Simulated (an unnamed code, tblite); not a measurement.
Removing and adding an electron: W2(Me)6 (C₆H₁₈W₂). Total charge 0; singlet. Geometry: r2SCAN-D4/def2-SVP. The unnamed code, gas phase; energy differences of separate SCF runs; the oxidised species was run as a doublet alone; the reduced species was run as a doublet alone.

Cartesian coordinates in Å:
```
W 0.3634 -0.8126 0.7327
C 0.6695 -2.4893 -0.5096
C 2.1225 0.0161 1.5495
C -1.2403 -0.9992 2.0896
W -0.3630 0.8127 -0.7325
C 1.1729 2.2564 -0.6619
C -2.1993 1.4342 0.0980
C -0.5247 -0.2179 -2.5655
H 0.8632 -3.3876 0.1108
H 1.5949 -2.2648 -1.0809
H -0.1121 -2.7254 -1.2523
H 1.7755 0.8098 2.2443
H 2.8349 0.4927 0.8543
H 2.6568 -0.7490 2.1481
H -1.6971 -0.0711 2.4743
H -0.9380 -1.6363 2.9452
H -2.0342 -1.5369 1.5294
H 0.8559 3.1706 -1.2031
H 2.0212 1.8075 -1.2207
H 1.5626 2.5414 0.3306
H -2.8959 0.6512 0.4441
H -2.7278 2.1013 -0.6126
H -1.9269 2.0359 0.9907
H 0.3024 -0.8910 -2.8500
H -1.4311 -0.8516 -2.4640
H -0.7051 0.5028 -3.3884
```

In the def2 sets W takes a core potential; there is no spin–orbit coupling. The xTB rows come from tblite. HOMO above LUMO, or a gap near zero within one spin, warns that the state may not be the lowest or that an electron is smeared out.

| level | −HOMO (eV) | vertical IE (eV) | −LUMO (eV) | vertical EA (eV) | HOMO–LUMO gap (eV) | IE − EA (eV) | remarks |
| --- | --- | --- | --- | --- | --- | --- | --- |
| GFN1-xTB | 10.51 | 12.85 | 7.44 | 5.25 | 3.08 | 7.59 | – |
| GFN2-xTB | 9.31 | 11.63 | 7.49 | 5.34 | 1.82 | 6.29 | – |
| PBE-D4/def2-TZVP | 4.74 | 7.20 | 1.86 | -0.18 | 2.88 | 7.38 | HOMO above zero (-1 doublet), gap within one spin near zero (+1 doublet), gap within one spin near zero (-1 doublet) |
| revPBE-D4/def2-TZVP | 4.68 | 7.22 | 1.74 | -0.15 | 2.93 | 7.38 | HOMO above zero (-1 doublet), restricted SCF unstable in HF (singlet) |
| PBE0-D4/def2-TZVP | 5.72 | 7.20 | 1.03 | -0.18 | 4.69 | 7.38 | HOMO above zero (-1 doublet), restricted SCF unstable in HF (singlet) |

   A HOMO above zero means that the electron is unbound at that level or that self-interaction error raises the level; the energy of removing that electron tells which. Raw xTB energy differences between charge states are shifted by several eV; the methods need an empirical correction for them. Sets without diffuse functions give affinities that are too small. A negative affinity means that the extra electron isn't bound; its size then hangs on the basis.

Wall-clock times with 26 atoms in the input: PBE-D4/def2-TZVP single point in the unnamed code (3 runs), 8 to 50 s each on 4 threads; revPBE-D4/def2-TZVP single point in the unnamed code (3 runs), 8 to 50 s each on 4 threads; PBE0-D4/def2-TZVP single point in the unnamed code (3 runs), 20 s to 2.7 min each on 4 threads. They ran on Arm Neoverse V2. The hosts were shared with other jobs. The unnamed code was a development build.
